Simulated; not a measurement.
Values are calculated unless marked as measured or tabulated.
All-electron atom: Bh3+ in [Rn] 5f14 6d3 7d1 (not the ground configuration).

Level of theory: Dirac Kohn-Sham, PBE, spin-unpolarised, spherical densities, point nucleus; open shells fill j = l - 1/2 first (a radial shooting solver on a logarithmic mesh with Libxc functionals).

Energy parts (Ry):
total: -83765.4365
kinetic: 115766.3120
electron-nucleus: -228288.4398
Hartree: 30039.3023
exchange-correlation: -1282.6109

Orbitals (lengths in bohr, moments of r in powers of bohr; <r^-3> diverges for s and p1/2):
orbital  occ.  eigenvalue (Ry)       <r^4>      <r^2>  <r^-3>  small-component weight
1s1/2       2        -12509.53   8.184e-08  0.0001634       -                1.85e-01
2s1/2       2        -2488.138  0.00001016   0.002345       -                4.51e-02
2p1/2       2        -2407.195   5.511e-06   0.001551       -                4.52e-02
2p3/2       4        -1788.296  0.00001446   0.002705   62070                3.52e-02
3s1/2       2        -658.9903   0.0003646    0.01541       -                1.58e-02
3p1/2       2        -622.9307   0.0003008    0.01362       -                1.57e-02
3p3/2       4        -474.7852   0.0006036    0.01962   16500                1.27e-02
3d3/2       4        -422.6831   0.0003670    0.01444    2979                1.26e-02
3d5/2       6        -396.0662   0.0004403    0.01597    2062                1.20e-02
4s1/2       2        -184.6133    0.006942    0.06965       -                6.04e-03
4p1/2       2        -167.8294    0.006828    0.06829       -                5.93e-03
4p3/2       4        -126.4132     0.01250    0.09296    4725                4.79e-03
4d3/2       4        -101.4371     0.01208    0.08907   826.9                4.56e-03
4d5/2       6        -94.46772     0.01404    0.09625   553.3                4.32e-03
4f5/2       6        -61.59977     0.01204    0.08409   148.0                3.97e-03
4f7/2       8        -59.59094     0.01292    0.08730   135.2                3.86e-03
5s1/2       2        -47.14381      0.1055     0.2754       -                2.21e-03
5p1/2       2        -39.98222      0.1188     0.2899       -                2.09e-03
5p3/2       4        -28.60188      0.2192     0.3936    1289                1.64e-03
5d3/2       4        -18.49976      0.3090     0.4569   199.4                1.40e-03
5d5/2       6        -16.85926      0.3651     0.4962   130.4                1.31e-03
5f5/2       6         -5.28780       1.111     0.7901   23.11                8.58e-04
5f7/2       8         -4.98684       1.244     0.8330   20.61                8.20e-04
6s1/2       2         -9.66756       2.137      1.229       -                5.95e-04
6p1/2       2         -7.31933       3.067      1.456       -                5.02e-04
6p3/2       4         -5.23825       6.546      2.121   220.7                3.44e-04
6d3/2       3         -2.67924       20.97      3.661   21.14                1.95e-04
6d5/2       0         -2.50976       25.65      4.051   13.35                1.76e-04
7d3/2       1         -1.05943       634.6      21.39   3.763                4.15e-05
7d5/2       0         -1.02812       709.0      22.64   2.561                4.00e-05

The highest occupied level is 7d3/2 at -14.414 eV. The configuration is held as typed, so some empty levels lie below it. The density falls to 0.001 e/bohr^3 at r = 4.80 bohr. Summed over all electrons, <r^2> = 68.24 bohr^2, which gives a Langevin (diamagnetic) susceptibility term of -54 x 10^-6 cm^3/mol.

Time and hardware: the run behind this took 0.29 s (wall time) on one thread (processor not recorded).
